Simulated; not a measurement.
Reaction (formal exchange of groups at the Si–Ge bond): `N[SiH](N)[GeH3]` + `N=C(O)Cl` → `N[SiH](N)O` + `N=[C](Cl)[GeH3]`

Program: an electronic-structure code. Geometries: PBE0-D4/def2-TZVP. ΔE: electronic, gas phase. CCSD(T)/CBS is the MP2 limit (def2-TZVPP, def2-QZVPP) plus CCSD(T) − MP2 in def2-TZVPP, frozen cores. DFT in def2-TZVPP. For Ge outer-core shells are correlated without core-valence functions, which leaves a few kJ/mol of doubt a bond. Scalar relativity is left out up to krypton. One conformer a species, not always the lowest.

CCSD(T)/CBS gives -117.0 kJ/mol.

**Question.** Another level gave -95.6 kJ/mol. Which?
A. r2SCAN/def2-TZVPP
B. ωB97M-V/def2-TZVPP
C. PBE0/def2-TZVPP
D. SCS-MP2/def2-TZVPP

**Answer.** A. r2SCAN -95.6, PBE0 -87.7, SCS-MP2/def2-TZVPP -121.9, ωB97M-V -107.3 kJ/mol.

Largest T1 diagnostic among the species: 0.013.

From PBE to PBE0 (25 % exact exchange), in def2-TZVPP and without D4, ΔE moves by −5.9 kJ/mol.

CCSD(T)/CBS has its own doubt, a few kJ/mol and more with outer-core shells, so smaller differences from it don't rank the levels.

Wall-clock times of runs on species here: CCSD(T)/def2-TZVPP single point (4 runs), 30 s to 3.1 min each. They ran on 2 to 4 threads of various Arm Neoverse and Intel Xeon processors (where recorded). Some shared hosts; development build.
